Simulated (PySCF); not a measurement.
One of the candidates below gave these computed data.

All candidates are C6H11NSi2.

| technique | computed result |
| --- | --- |
| Polarisability | 133.1 au [B3LYP/def2-SVPD] |
| Valence photoelectron | vertical ionisation energy: 9.21 eV [ΔSCF B3LYP/def2-SVPD] |
| UV, first state | lowest singlet excitation: 5.13 eV (242 nm, f = 0.081) [TDDFT B3LYP/def2-SVPD] |
| Rotational structure | rotational constants A, B, C: 1.302, 0.857, 0.583 GHz [PBE0-D3(BJ)/def2-SVP] |
| UV, strongest line | among the 10 lowest singlet transitions: S7 at 6.27 eV (198 nm, f = 0.317) [TDDFT B3LYP/def2-SVPD] |
| 1H NMR | chemical shifts (computed TMS as zero) by class: 7.31 (1 H), 6.83 (1 H), 6.72 (1 H), 4.93 (1 H), 4.46 (2 H), 4.25 (3 H), 1.87 (2 H) ppm [GIAO PBE0/pcSseg-1] |
| NMR, other nuclei | isotropic shieldings of nuclei other than C and H, by class: -55 (1 N), 407 (1 Si), 429 (1 Si) ppm [GIAO PBE0/pcSseg-1] |
| 13C NMR | chemical shifts (computed TMS as zero) by class: 161.5 (1 C), 160.4 (1 C), 148.7 (1 C), 123.2 (1 C), 106.7 (1 C), 23.2 (1 C) ppm [GIAO PBE0/pcSseg-1] |

The electronic properties come from PySCF, for the isolated species, density fitting. Levels stand in brackets. Isolated species at its PBE0-D3(BJ)/def2-SVP geometry (one conformer only). NMR classes are plain means over equivalent atoms (diastereotopic ones count apart unless rotation or inversion swaps them), as if these changed places fast.

Problem. Which candidate is it?
A. `N[SiH2][SiH2]c1ccccc1`
B. `CC#CC#CCN([SiH3])[SiH3]`
C. `N#C/C=C/C[SiH2]/C=C\[SiH3]`

Solution. C. It is `N#C/C=C/C[SiH2]/C=C\[SiH3]`. Numbering: `[N:1]#[C:2]/[CH:3]=[CH:4]/[CH2:5][SiH2:6]/[CH:7]=[CH:8]\[SiH3:9]`. Its formula, C6H11NSi2, gives 4 degrees of unsaturation: 0 rings and 4 π bonds in the structure found. 6 carbons fall into 6 classes; from least to most shielded: alkene CH carbon [C4] (161.5 ppm), alkene CH carbon [C8] (160.4 ppm), alkene CH carbon [C7] (148.7 ppm), nitrile carbon [C2] (123.2 ppm), alkene CH carbon [C3] (106.7 ppm), sp3 carbon bound to silicon [C5] (23.2 ppm). Hydrogen classes from least to most shielded: 1 H on an alkene CH carbon, C8 (7.31 ppm), 1 H on an alkene CH carbon, C7 (6.83 ppm), 1 H on an alkene CH carbon, C4 (6.72 ppm), 1 H on an alkene CH carbon, C3 (4.93 ppm), 2 H on an SiH2 silicon, Si6 (4.46 ppm), 3 H on an SiH3 silicon, Si9 (4.25 ppm), 2 H on an sp3 carbon bound to silicon, C5 (1.87 ppm). The other shieldings belong to: -55 ppm, nitrile nitrogen [N1]; 407 ppm, SiH2 silicon [Si6]; 429 ppm, SiH3 silicon [Si9]. The first electron is taken from the HOMO, whose largest Löwdin shares are 0.23 on an alkene CH carbon, 0.19 on an alkene CH carbon, 0.17 on the nitrile nitrogen and 0.11 on the sp3 carbon bound to silicon. The optimised geometry has point group C1 and is an asymmetric top.

The others, at the same levels:
- `N[SiH2][SiH2]c1ccccc1` fails: it has 4 carbon classes against 6; its computed 13C shifts are 141.8 (2 C), 135.0 (1 C), 134.8 (1 C), 133.8 (2 C) ppm, 1H shifts are 7.80 (2 H), 7.47 (2 H), 7.47 (1 H), 4.84 (2 H), 4.55 (2 H), -0.48 (2 H) ppm and vertical ionisation energy is 8.51 eV (against 9.21 eV).
- `CC#CC#CCN([SiH3])[SiH3]` fails: its computed 13C shifts are 80.7 (1 C), 77.6 (1 C), 76.4 (1 C), 71.0 (1 C), 42.4 (1 C), 5.4 (1 C) ppm, 1H shifts are 4.70 (6 H), 3.69 (2 H), 2.02 (3 H) ppm and lowest singlet excitation is 4.50 eV (275 nm, f = 0.000) (against 5.13 eV).

Each candidate is one conformer, not necessarily the lowest. The conformers computed, where there is a choice (atom-mapped SMILES and torsion angles):
- `[N:1]#[C:2]/[CH:3]=[CH:4]/[CH2:5][SiH2:6]/[CH:7]=[CH:8]\[SiH3:9]`: C3–C4–C5–Si6 97°, C4–C5–Si6–C7 -66°, C5–Si6–C7–C8 84°
- `[NH2:1][SiH2:2][SiH2:3][c:4]1[cH:5][cH:6][cH:7][cH:8][cH:9]1`: N1–Si2–Si3–C4 39°, Si2–Si3–C4–C5 -79°, H–N1–Si2–Si3 172°, H–N1–Si2–Si3 -50°
- `[CH3:1][C:2]#[C:3][C:4]#[C:5][CH2:6][N:7]([SiH3:8])[SiH3:9]`: C5–C6–N7–Si8 -85°

Wall-clock times with 20 atoms in the input: PBE0/pcSseg-1 NMR shielding (3 runs), 38 to 56 s each; TDDFT B3LYP/def2-SVPD (3 runs), 6.3 to 7.6 min each; PBE0-D3(BJ)/def2-SVP geometry optimisation, 7.6 min. They ran on one thread of Arm Neoverse V1 or Arm Neoverse V2. The times give a sense of scale, and aren't a controlled comparison. The hosts were shared with other jobs, which can slow a run.
